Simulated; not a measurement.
Someone proposes this structure and relaxes it. HfI4, start shape: seesaw.

```xyz
5

Hf    -0.3279    -0.5680     0.0000
I     -0.3279    -0.5680     3.2795
I     -0.3279    -0.5680    -3.2795
I      2.9515    -0.5680     0.0000
I     -1.9677     2.2721     0.0000
```
Charge 0, spin multiplicity 1.

Level of theory: PBE-D3(BJ)/def2-TZVP with def2 ECPs, restricted.

After 9 energy evaluations the energy has fallen by 118.0 kcal/mol and the intended bonds are there, in a shape that is tetrahedral. The end point (Td): minimum.

Final distances Hf1–I2 2.690 Å, Hf1–I3 2.690 Å, Hf1–I4 2.690 Å, Hf1–I5 2.690 Å; angles at Hf1 109, 109, 109, 109, 110, 110°.

Spin–orbit coupling is left out, which matters for heavy atoms. Bonds are judged by distance (1.2 times the sum of covalent radii, 1.32 for bridging hydrogen, 1.5 where pieces are held stiffly; atoms across a flat four-ring of two O, N, S or halogen bridges, and doubly bridged s-block atoms, are not joined).
